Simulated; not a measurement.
All-electron atom: Yb in [Kr] 4d10 4f14 5s1.5 5p6 6s2 5d0.5 (fractional occupations, a model configuration).

Method: Dirac Kohn-Sham, PBEsol, spin-unpolarised, spherical densities, point nucleus; open shells fill j = l - 1/2 first; computed with a radial shooting solver on a logarithmic mesh with Libxc functionals.

Energy parts (hartree):
part                       energy
total                 -14070.5720
kinetic                15633.4800
electron-nucleus      -34944.7803
Hartree                 5530.8306
exchange-correlation    -290.1024

Orbitals (lengths in bohr, moments of r in powers of bohr; <r^-3> diverges for s and p1/2; r(max) is where P^2 peaks):
orbital  occ.  eigenvalue (hartree)   r(max)  <r^-3>
1s1/2       2             -2247.137  0.01237       -
2s1/2       2             -380.5682  0.07078       -
2p1/2       2             -362.9987  0.05297       -
2p3/2       4             -324.5396  0.05939   13460
3s1/2       2             -85.82477   0.1997       -
3p1/2       2             -78.07559   0.1875       -
3p3/2       4             -69.91335   0.2008    2974
3d3/2       4             -56.72762   0.1580   509.3
3d5/2       6             -54.94377   0.1618   441.3
4s1/2       2             -16.93946   0.4556       -
4p1/2       2             -13.80613   0.4569       -
4p3/2       4             -11.95678   0.4854   673.4
4d3/2       4              -6.80571   0.4861   99.17
4d5/2       6              -6.46919   0.4953   84.24
4f5/2       6              -0.21945   0.4804   12.77
4f7/2       8              -0.17068   0.4860   12.10
5s1/2     1.5              -2.09188    1.070       -
5p1/2       2              -1.23924    1.166       -
5p3/2       4              -1.00973    1.256   81.42
5d3/2     0.5              -0.05447    1.907   2.970
5d5/2       0              -0.04510    1.996   2.296
6s1/2       2              -0.15845    3.179       -

The highest occupied level is 5d3/2 at -1.482 eV. Summed over all electrons, <r^2> = 74.01 bohr^2, which gives a Langevin (diamagnetic) susceptibility term of -58.6 x 10^-6 cm^3/mol.

The run behind this took 0.31 s on one thread (processor not recorded).
